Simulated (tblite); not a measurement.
Compound: C8H11 (doublet state).
Z-matrix (Å and degrees, GFN2-xTB geometry), rows numbered from 1:
```
C 
C   1  1.3493
C   2  1.4139  1  127.02
C   3  1.4036  2  109.70  1  -179.75
C   4  1.3600  3  110.21  2    -0.01
C   5  1.5013  4  110.42  3    -0.17
C   6  1.5331  2  111.31  1   -62.07
C   6  1.5328  2  111.43  1    61.20
H   1  1.0752  2  122.07  3   179.98
H   1  1.0760  2  121.04  3    -0.10
H   3  1.0747  2  124.68  1     0.23
H   4  1.0769  3  124.34  2   179.98
H   5  1.0743  4  126.96  3  -179.98
H   7  1.0877  6  110.14  2   -55.58
H   7  1.0871  6  110.31  2    64.29
H   7  1.0878  6  110.28  2  -175.56
H   8  1.0879  6  110.23  2   174.46
H   8  1.0872  6  110.33  2   -65.48
H   8  1.0878  6  110.16  2    54.48
```

Calculated harmonic vibrations of the isolated species, GFN2-xTB (tblite), most abundant isotopes, no scaling. The method is semi-empirical: single wavenumbers can be off by several per cent or more. One conformer, not necessarily the lowest. Open shells enter through the occupations alone, without spin polarisation, and single modes of such species can be off by tens of per cent.

Harmonic wavenumbers (cm⁻¹): 102.1, 187.5, 212.1, 225.1, 271.2, 274.9, 324.7, 417.9, 500.2, 585.9, 597.6, 623.9, 713.4, 723.5, 768.2, 780.3, 806.3, 885.2, 924.8, 956.1, 964.8, 989.7, 1011.7, 1073.1, 1090.3, 1168.3, 1181.2, 1212.1, 1256.4, 1315.1, 1359.9, 1392.1, 1397.1, 1411.5, 1487.1, 1490.0, 1493.0, 1498.6, 1502.6, 1584.3, 3025.8, 3029.8, 3031.4, 3036.0, 3038.6, 3039.5, 3110.4, 3111.0, 3133.6, 3139.4, 3140.5.

A = 2623, B = 2370, C = 1693 MHz; mass 107.086 u (most abundant isotopes); point group Cs, symmetry number 1; spin multiplicity 2.

What is the zero-point energy?

½Σν̃ = 35298 cm⁻¹ = 422.26 kJ/mol.

Entropy at 298.15 K, 1 bar (ideal gas, RRHO, classical rotation)?

Translation 167.14, rotation 116.38, vibration 80.85, spin (R ln 2) 5.76: S = 370.1 J/(mol K).

And Cp and H(298.15 K) − H(0)?

Cp = 145.76 J/(mol K), of which vibrations give 112.51 (their classical limit is 51 R = 424.0); H(298.15 K) − H(0) = 24.58 kJ/mol without the zero-point energy, 14.66 from vibrations.

What must be added to the electronic energy to get the Gibbs energy at 298.15 K and 1 bar?

ZPE + [H(298.15 K) − H(0)] − T·S = 422.26 + 24.58 − 110.36 = 336.48 kJ/mol.

Blend soft modes into free rotors: weight 1/[1 + (100 cm⁻¹/ν̃)⁴] for the oscillator and the rest for a rotor with moment μB/(μ + B), μ = h/(8π²ν), B = 10⁻⁴⁴ kg m². What vibrational entropy results?

79.80 J/(mol K) in place of 80.85, which changes −T·S at 298.15 K by +0.31 kJ/mol.

How do the functions run with temperature in this model?

| T (K) | S (J/(mol K)) | Cp (J/(mol K)) | H − H(0) (kJ/mol) | G − H(0) (kJ/mol) | ln q(vib) |
| --- | --- | --- | --- | --- | --- |
| 150 | 295.1 | 81.5 | 7.85 | -36.41 | 1.15 |
| 250 | 346.4 | 124.1 | 18.08 | -68.53 | 2.88 |
| 400 | 419.2 | 189.8 | 41.70 | -125.99 | 5.91 |
| 600 | 509.8 | 257.3 | 86.84 | -219.05 | 10.32 |
| 900 | 627.4 | 321.5 | 174.48 | -390.17 | 16.93 |

q(vib) and H(0) count from the zero-point level.

Which modes carry the vibrational entropy at 298.15 K?

102.1 cm⁻¹: 14.28; 187.5 cm⁻¹: 9.42; 212.1 cm⁻¹: 8.47; 225.1 cm⁻¹: 8.02; 271.2 cm⁻¹: 6.65; 274.9 cm⁻¹: 6.55 J/(mol K); the other 45 give 27.45 together.

Hindered rotation and anharmonicity are outside this model. Other conformers, if any are populated, would add a mixing term that is left out.

The GFN2-xTB harmonic vibrations run behind this (19 atoms in its input) needed 0.55 s on one thread of Arm Neoverse V2. The host was shared, so the time is rough.
